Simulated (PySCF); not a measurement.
Run record: geometry optimisation, `[CH3][Ru+]1234(<-[C-]#[O+])(<-[C-]#[O+])<-[cH]5[cH]->1[cH]->2[cH-]->3[cH]->45` (RuCp(CO)2Me).

Computed with PBE0-D3(BJ)/def2-SVP geometry optimisation, gas phase, def2 core potentials past Kr (PySCF 2.14.0). Start geometry: GFN2-xTB. The input is one job of a driver script: a line of settings, then coordinates in Å.

Input:
```
{"job": {"xc": "PBE0", "basis": "def2-SVP", "d3": "d3bj", "grid": 1, "maxiter": 30, "shake": 0.03, "kind": "geom"}, "charge": 0, "multiplicity": 1}
Ru     0.181340     0.219120    -0.442860
C      1.029990     0.869970     1.521860
C      1.007130    -0.546270     1.375810
C     -0.172590    -0.982570     1.359100
C     -1.132650     0.123120     1.366480
C     -0.310770     1.314830     1.522490
H      1.933820     1.502530     1.737130
H      1.984700    -1.149240     1.536770
H     -0.597900    -2.005670     1.483450
H     -2.202900     0.111830     1.588360
H     -0.678640     2.294380     1.759140
C      1.589230     0.400750    -1.565900
O      2.411180     0.501980    -2.291070
C     -0.879870     1.428590    -1.542310
O     -1.438030     2.109900    -2.227500
C     -0.588030    -1.288420    -1.622050
H     -1.612260    -1.505010    -1.353950
H     -0.005020    -2.192390    -1.400600
H     -0.581480    -1.214000    -2.719750
```

Output:
```
step   0  E = -554.16697432  max force = 0.227399
step   1  E = -554.21970366  max force = 0.040801
step   2  E = -554.22584993  max force = 0.011134
step   3  E = -554.22782806  max force = 0.007580
step   4  E = -554.22831046  max force = 0.006781
step   5  E = -554.22851741  max force = 0.002224
step   6  E = -554.22857107  max force = 0.001499
step   7  E = -554.22860528  max force = 0.001650
step   8  E = -554.22863026  max force = 0.001944
step   9  E = -554.22864687  max force = 0.001169
step  10  E = -554.22866288  max force = 0.000845
step  11  E = -554.22868490  max force = 0.001591
step  12  E = -554.22871652  max force = 0.001937
step  13  E = -554.22875416  max force = 0.001616
step  14  E = -554.22878951  max force = 0.000736
step  15  E = -554.22881799  max force = 0.001083
step  16  E = -554.22883694  max force = 0.001583
step  17  E = -554.22884651  max force = 0.001464
step  18  E = -554.22885009  max force = 0.000718
step  19  E = -554.22885092  max force = 0.000410
optimisation converged
```

Energies in Eh; «max force» is the largest Cartesian gradient component in Eh/bohr.

Q: How much energy does the optimisation release, in eV?

A: E(step 0) − E(last step) = 0.061877 Eh, which is 1.684 eV.

Q: Give the first gradient maximum in eV/Å.

A: With 1 Eh/bohr = 51.422 eV/Å, 11.693 eV/Å.

Summary of the converged run: final energy -554.22885 Eh after 19 steps; dipole 3.19 D.

Q: Where do the atoms end?

A: 0.118 Å rms from the input after alignment:
```
atom  x, y, z in Å
Ru1    0.0700    0.2680   -0.4488
C2     1.2830    0.9050    1.3571
C3     1.1769   -0.5279    1.3614
C4    -0.1967   -0.8581    1.5080
C5    -0.9470    0.3470    1.5714
C6    -0.0207    1.4416    1.4859
H7     2.2074    1.4755    1.2826
H8     2.0054   -1.2312    1.3005
H9    -0.6111   -1.8646    1.5334
H10   -2.0254    0.4253    1.6963
H11   -0.2774    2.4991    1.5244
C12    1.3733    0.2565   -1.7571
O13    2.2001    0.2476   -2.5550
C14   -1.0253    1.3077   -1.5110
O15   -1.7170    1.9644   -2.1519
C16   -0.7728   -1.4274   -1.4103
H17   -1.7812   -1.5991   -1.0046
H18   -0.1460   -2.3063   -1.1962
H19   -0.8582   -1.3296   -2.5015
```

The run took 11 min of wall time on an Arm Neoverse V1 with one thread, shared host with 32 logical CPUs at a one-minute load of 17, and the process peaked at 1.1 GiB of memory.
Labels such as C1 count atoms from 1, the log's own numbers from 0.
